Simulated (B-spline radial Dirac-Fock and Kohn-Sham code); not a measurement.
These are calculated numbers from a radial B-spline solver; the model is ΔSCF Dirac-Fock with Breit, self-energy and vacuum polarisation, finite nucleus, configuration average. Free neutral atoms up to Cf, the lines Kα1, Kβ1, Lα1, Lβ1, Lβ2, Lγ1, Lℓ and Mα1 where both subshells are closed (so no Lα of most 3d metals and no Mα of most lanthanides); Na, Y were not searched.

Question: Th Lα1 is computed at 12965.7 eV. Which of the searched lines of other elements lie within 118 eV and could overlap it in an energy-dispersive spectrum?

Answer: Bi Lβ2 at 12974.6 eV (+9); Pt Lγ1 at 12938.7 eV (-27); Bi Lβ1 at 13022.4 eV (+57); Bk Lℓ at 12880.6 eV (-85).
